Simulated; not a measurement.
C$_{3}$H$_{8}$Si (`C=CC[SiH3]`). Charge 0, multiplicity 1.

```xyz
12

C     2.0262   -0.1325    0.2661
C     0.8002   -0.0081    0.7585
C    -0.4171   -0.6808    0.2261
Si   -1.5227    0.5355   -0.6999
H     2.2366   -0.7846   -0.5762
H     2.8619    0.4123    0.6885
H     0.6419    0.6618    1.6019
H    -1.0102   -1.1159    1.0379
H    -0.1503   -1.4925   -0.4574
H    -0.8229    1.0380   -1.9108
H    -2.7919   -0.1250   -1.1114
H    -1.8518    1.6918    0.1766
```

Problem. What are the harmonic wavenumbers in cm⁻¹ at PBE0-D4/def2-TZVP (finite differences of forces, unscaled)? (Estimate.)

Solution. The program gave: 85, 144, 220, 405, 520, 590, 603, 778, 844, 923, 937, 945, 946, 956, 1028, 1064, 1181, 1219, 1328, 1427, 1457, 1715, 2214, 2221, 2231, 3047, 3101, 3146, 3153, 3242.

Problem. Is this a minimum?

Solution. Yes, all 30 modes are real.

Problem. Give the ideal-gas thermochemistry at 298.15 K and 1 bar (rigid rotor, harmonic oscillator; point group C1, symmetry number 1).

Solution. Zero-point energy 249.2 kJ/mol; H(298) − E = 267.8 kJ/mol; entropy 319.8 J/(mol·K), of which translation 162.2, rotation 106.4, vibration 51.2; G(298) − E = 172.5 kJ/mol. Modes under 100 cm⁻¹ are hindered rotations or soft bends, so the harmonic entropy is rough.

Problem. And at 400, 500, 600, 800 and 1000 K?

Solution. 
| T (K) | H − E (kJ/mol) | S (J/mol/K) | G − E (kJ/mol) |
| --- | --- | --- | --- |
| 400 | 279.1 | 352.1 | 138.2 |
| 500 | 292.5 | 382.1 | 101.5 |
| 600 | 308.0 | 410.2 | 61.9 |
| 800 | 343.6 | 461.2 | -25.4 |
| 1000 | 383.9 | 506.1 | -122.2 |

Problem. Rotational constants (cm⁻¹)?

Solution. 0.5228, 0.09297, 0.08897.

Wall times of runs on this molecule (12 atoms): PBE0-D4/def2-TZVP relaxation, 39 s; PBE0-D4/def2-TZVP vibrational analysis, 3.1 min. They ran on 4 threads of Arm Neoverse N1. The hosts were shared with other jobs. The program was a development build.
